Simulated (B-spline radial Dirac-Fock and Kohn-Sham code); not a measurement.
# Magnetic form factor of the 4f shell of At³³⁺

System: astatine as At³³⁺, [Kr] 4d10 4f6.

These are calculated numbers from a radial finite-basis atomic code; the model is relativistic Hartree-Fock (Dirac-Fock) wave functions, averaged over the configuration. ⟨j_K⟩ is the integral of the 4f radial density with the spherical Bessel function j_K(4πsr), s = sin θ/λ.

| s (Å⁻¹) | ⟨j0⟩ | ⟨j2⟩ | ⟨j4⟩ | ⟨j6⟩ |
| --- | --- | --- | --- | --- |
| 0 | 1.0000 | 0.0000 | 0.0000 | 0.0000 |
| 0.05 | 0.9973 | 0.0011 | 0.0000 | 0.0000 |
| 0.1 | 0.9892 | 0.0043 | 0.0000 | 0.0000 |
| 0.15 | 0.9759 | 0.0096 | 0.0000 | 0.0000 |
| 0.2 | 0.9575 | 0.0168 | 0.0001 | 0.0000 |
| 0.25 | 0.9344 | 0.0259 | 0.0003 | 0.0000 |
| 0.3 | 0.9068 | 0.0365 | 0.0006 | 0.0000 |
| 0.35 | 0.8753 | 0.0485 | 0.0010 | 0.0000 |
| 0.4 | 0.8403 | 0.0616 | 0.0017 | 0.0000 |
| 0.45 | 0.8022 | 0.0755 | 0.0026 | 0.0001 |
| 0.5 | 0.7615 | 0.0900 | 0.0038 | 0.0001 |
| 0.6 | 0.6748 | 0.1197 | 0.0074 | 0.0003 |
| 0.7 | 0.5843 | 0.1483 | 0.0125 | 0.0007 |
| 0.8 | 0.4939 | 0.1741 | 0.0192 | 0.0013 |
| 0.9 | 0.4069 | 0.1957 | 0.0276 | 0.0024 |
| 1 | 0.3259 | 0.2122 | 0.0372 | 0.0040 |
| 1.1 | 0.2527 | 0.2230 | 0.0477 | 0.0063 |
| 1.2 | 0.1885 | 0.2282 | 0.0587 | 0.0091 |
| 1.4 | 0.0880 | 0.2235 | 0.0802 | 0.0168 |
| 1.6 | 0.0221 | 0.2034 | 0.0980 | 0.0266 |

Radial moments of the shell: ⟨r²⟩ = 0.1472, ⟨r⁴⟩ = 0.03528, ⟨r⁶⟩ = 0.01257 in powers of bohr.
